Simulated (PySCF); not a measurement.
Se(OMe)(SeH) (CH4OSe2), SMILES CO[Se][SeH].

Geometry: ωB97X-D3(BJ)/def2-SVP. The values are those of a single conformer.

Two levels are set side by side: PBE/def2-TZVP (PySCF) and ωB97X/def2-TZVP (PySCF). Same geometry, gas phase. Differences are taken from unrounded values.

| quantity | PBE |
|---|---|
| orbital gap (eV) | 3.47 |
| highest occupied level (eV) | -5.59 |
| lowest empty level (eV) | -2.12 |
| dipole moment (D) | 1.78 |
| mean polarisability (bohr³) | 71.9 |

Question: These are the PBE values. What does ωB97X give? (Estimate from the structure and the level; the computed values follow.)

Answer: 
```csv
quantity,ωB97X,PBE minus ωB97X
orbital gap (eV),9.90,-6.44
highest occupied level (eV),-9.13,3.54
lowest empty level (eV),0.77,-2.89
dipole moment (D),1.91,-0.13
mean polarisability (bohr³),68.5,3.4
```

Without exact exchange PBE keeps part of each electron's self-repulsion, which lifts occupied levels and narrows the gap. Loosely held outer electrons make PBE densities more polarisable. Differences between two approximate levels are no errors against the true value.

Rough cost on one machine, each run with all the roots and properties that it gave: ωB97X against PBE within a factor of 2.
